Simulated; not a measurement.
An input meant for C35H36, a nanocrystal cut from cubic diamond (charge 0, singlet; atoms displaced at random, 0.03 Å in each coordinate).

```yaml
crystal:
  periodic: [false, false, false]
  atoms:
    - {symbol: C, position_ang: [-1.811008, -1.779453, -0.042009]}
    - {symbol: C, position_ang: [-1.803756, -0.011876, -1.793763]}
    - {symbol: C, position_ang: [-3.556662, 0.001722, -0.017740]}
    - {symbol: C, position_ang: [-1.788208, 0.031460, 1.755833]}
    - {symbol: C, position_ang: [-1.755945, 1.747980, -0.014528]}
    - {symbol: C, position_ang: [-0.046295, -1.856071, -1.784444]}
    - {symbol: C, position_ang: [0.007022, -3.599931, -0.004888]}
    - {symbol: C, position_ang: [-0.009908, -1.771848, 1.730203]}
    - {symbol: C, position_ang: [1.773956, -1.757597, 0.028557]}
    - {symbol: C, position_ang: [-0.057044, -0.015147, -3.637088]}
    - {symbol: C, position_ang: [0.001256, 1.826266, -1.736117]}
    - {symbol: C, position_ang: [1.758613, 0.042430, -1.772344]}
    - {symbol: C, position_ang: [0.004831, -0.033243, -0.072243]}
    - {symbol: C, position_ang: [0.006726, 1.779034, 1.762773]}
    - {symbol: C, position_ang: [1.826015, -0.074816, 1.733295]}
    - {symbol: C, position_ang: [1.788857, 1.752877, -0.075751]}
    - {symbol: C, position_ang: [0.001304, 0.050227, 3.564048]}
    - {symbol: C, position_ang: [-0.044991, 3.530976, 0.006132]}
    - {symbol: C, position_ang: [3.559886, 0.013688, -0.014082]}
    - {symbol: C, position_ang: [-2.660582, -0.907672, -0.919666]}
    - {symbol: C, position_ang: [-0.967655, -2.694002, -0.840025]}
    - {symbol: C, position_ang: [-0.833152, -0.946076, -2.707435]}
    - {symbol: C, position_ang: [-0.869908, -0.882693, 0.917681]}
    - {symbol: C, position_ang: [-0.896074, 0.887966, -0.836175]}
    - {symbol: C, position_ang: [-2.708136, 0.909828, 0.885725]}
    - {symbol: C, position_ang: [-0.846657, 0.870501, 2.681351]}
    - {symbol: C, position_ang: [-0.876393, 2.707802, 0.856659]}
    - {symbol: C, position_ang: [0.837722, -0.872295, -0.934437]}
    - {symbol: C, position_ang: [0.872280, -2.711272, 0.904217]}
    - {symbol: C, position_ang: [0.949959, -0.837942, 2.708401]}
    - {symbol: C, position_ang: [2.722862, -0.860825, 0.905914]}
    - {symbol: C, position_ang: [0.877104, 0.882713, -2.744501]}
    - {symbol: C, position_ang: [0.881726, 2.659809, -0.939491]}
    - {symbol: C, position_ang: [2.686321, 0.941336, -0.930383]}
    - {symbol: C, position_ang: [0.860862, 0.883964, 0.906439]}
    - {symbol: H, position_ang: [-2.407889, -2.409365, 0.649927]}
    - {symbol: H, position_ang: [-2.449735, 0.588865, -2.435431]}
    - {symbol: H, position_ang: [-4.223591, -0.675151, 0.602297]}
    - {symbol: H, position_ang: [-4.242125, 0.664402, -0.571160]}
    - {symbol: H, position_ang: [-2.439780, -0.657660, 2.423936]}
    - {symbol: H, position_ang: [-2.407376, 2.460688, -0.642319]}
    - {symbol: H, position_ang: [0.637997, -2.431532, -2.406643]}
    - {symbol: H, position_ang: [-0.656467, -4.238099, 0.553912]}
    - {symbol: H, position_ang: [0.611256, -4.316676, -0.608918]}
    - {symbol: H, position_ang: [-0.617624, -2.404880, 2.445603]}
    - {symbol: H, position_ang: [2.390574, -2.463493, -0.644879]}
    - {symbol: H, position_ang: [-0.710201, 0.659302, -4.225279]}
    - {symbol: H, position_ang: [0.655792, -0.638159, -4.215635]}
    - {symbol: H, position_ang: [-0.627284, 2.428945, -2.474902]}
    - {symbol: H, position_ang: [2.446497, -0.618906, -2.470217]}
    - {symbol: H, position_ang: [0.634211, 2.489501, 2.455463]}
    - {symbol: H, position_ang: [2.368602, 0.605113, 2.424130]}
    - {symbol: H, position_ang: [2.426096, 2.434265, 0.631504]}
    - {symbol: H, position_ang: [-0.637683, -0.660884, 4.277692]}
    - {symbol: H, position_ang: [0.590553, 0.631990, 4.224924]}
    - {symbol: h, position_ang: [-0.634407, 4.239317, -0.624754]}
    - {symbol: H, position_ang: [0.630464, 4.209687, 0.587818]}
    - {symbol: H, position_ang: [4.202201, -0.629145, -0.576002]}
    - {symbol: H, position_ang: [4.232013, 0.625294, 0.616324]}
    - {symbol: H, position_ang: [-3.275830, -1.553815, -1.505362]}
    - {symbol: H, position_ang: [-1.579233, -3.303248, -1.474844]}
    - {symbol: H, position_ang: [-1.518464, -1.564201, -3.342815]}
    - {symbol: H, position_ang: [-3.274261, 1.525923, 1.481425]}
    - {symbol: H, position_ang: [-1.565018, 1.507494, 3.378243]}
    - {symbol: H, position_ang: [-1.576444, 3.345346, 1.495186]}
    - {symbol: H, position_ang: [1.556514, -3.326922, 1.507145]}
    - {symbol: H, position_ang: [1.500319, -1.568851, 3.310482]}
    - {symbol: H, position_ang: [3.361436, -1.581628, 1.560490]}
    - {symbol: H, position_ang: [1.522875, 1.550605, -3.343862]}
    - {symbol: H, position_ang: [1.529521, 3.329658, -1.529420]}
    - {symbol: H, position_ang: [3.293194, 1.536654, -1.511668]}
basis:
  gaussian: {orbitals: def2-SVP, fitting: {mean_field: def2-universal-jkfit}}
hamiltonian: {xc: {name: PBE0}, dispersion: d4}
scf: {omitted_lower_state_checks: [starts]}
```

```sh
$ dft run in.yaml --threads 2 --pin off --events-out ev --progress --plain --max-ram 32768MiB --backend cuda --devices 0, --max-vram 18GiB
```

Output, abridged:

```
Error: YAML parse error: error: line 59 column 16: `h` is not an element symbol (H … Og, case-exact)
57 |     - {symbol: H, position_ang: [-0.637683, -0.660884, 4.277692]}
58 |     - {symbol: H, position_ang: [0.590553, 0.631990, 4.224924]}
59 |     - {symbol: h, position_ang: [-0.634407, 4.239317, -0.624754]}
60 |     - {symbol: H, position_ang: [0.630464, 4.209687, 0.587818]}
61 |     - {symbol: H, position_ang: [4.202201, -0.629145, -0.576002]}
```

In this input an element symbol is wrong. The program refused the input.

The calculation behind this (71 atoms in its input) lasted 0.07 s of wall time on one NVIDIA H100 GPU, with 2 threads of AMD EPYC 7R13. The host and GPU were shared with other jobs. The program was a development build.
